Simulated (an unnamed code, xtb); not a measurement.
# Ranking isomers of C6H5ClOS

9 gas-phase structures of C6H5ClOS, from a drawn sample of its isomers (lower ones may exist). Each was relaxed with GFN2-xTB; where two conformers were screened, the lower at r2SCAN-D4/def2-SVP is listed:

A. `Cc1csc(C(=O)Cl)c1`, a singlet
B. `Cc1ccsc1C(=O)Cl`, a singlet
C. `Cc1ccc(C(=O)Cl)s1`, a singlet
D. `CC1=CC(=S)OC(Cl)=C1`, a singlet
E. `Cc1scc(C=O)c1Cl`, a singlet
F. `CC1=C(Cl)OC=CC1=S`, a singlet
G. `CC(=O)c1ccc(Cl)s1`, a singlet
H. `O=C1CC(=S)C=C1CCl`, a singlet
I. `Cc1cc(Cl)sc1C=O`, a singlet

**Question.** Estimate their order in r2SCAN-D4/def2-SVP energy at these geometries, lowest first.

**Answer.** Calculated order at r2SCAN-D4/def2-SVP: C (0.0), B (0.2), A (1.3), G (13.1), E (16.4), I (16.6), D (22.7), H (22.8), F (24.2) kcal/mol. Less than 1 kcal/mol parts C and B; E and I; D and H, so the order within those pairs means little.

Energies above the lowest of each column, in kcal/mol; the last columns are at B3LYP-D3(BJ)/def2-SVP geometries and were run for some of them only (a dash: not run or not comparable):

| structure | GFN2-xTB | HF/STO-3G | r2SCAN-D4/def2-SVP | B3LYP-D3(BJ)/def2-SVP | CCSD(T)/def2-SVP + ΔMP2/def2-TZVPP |
| --- | --- | --- | --- | --- | --- |
| C | 0.9 | 0.0 | 0.0 | 0.0 | 0.0 |
| B | 0.0 | 1.1 | 0.2 | 0.1 | 0.1 |
| A | 1.2 | 0.6 | 1.3 | 1.1 | 0.4 |
| G | 11.2 | 9.6 | 13.1 | 12.0 | – |
| E | 12.8 | 9.6 | 16.4 | 14.2 | – |
| I | 12.9 | 13.4 | 16.6 | 15.2 | – |
| D | 6.0 | 26.1 | 22.7 | – | – |
| H | 21.3 | 26.8 | 22.8 | – | – |
| F | 8.5 | 31.8 | 24.2 | – | – |

CCSD(T)/def2-SVP + ΔMP2/def2-TZVPP has A and B and C within 1 kcal/mol of each other at the bottom, and every level picks one of them. Flexible structures stand in one conformer each, not always the lowest. Frequencies (GFN2-xTB) were run for A, B, C alone. ΔMP2 is the change of the MP2 energy from the smaller to the larger basis.

Over these structures GFN2-xTB departs from r2SCAN-D4/def2-SVP by 5.1 kcal/mol on average once a common shift is removed. The r2SCAN-D4/def2-SVP energy: about 3.3 s on a shared host (unnamed code).

Hardware for the timed runs behind this: 4 threads of Arm Neoverse V1. The machines were shared, and the unnamed code was a development build.
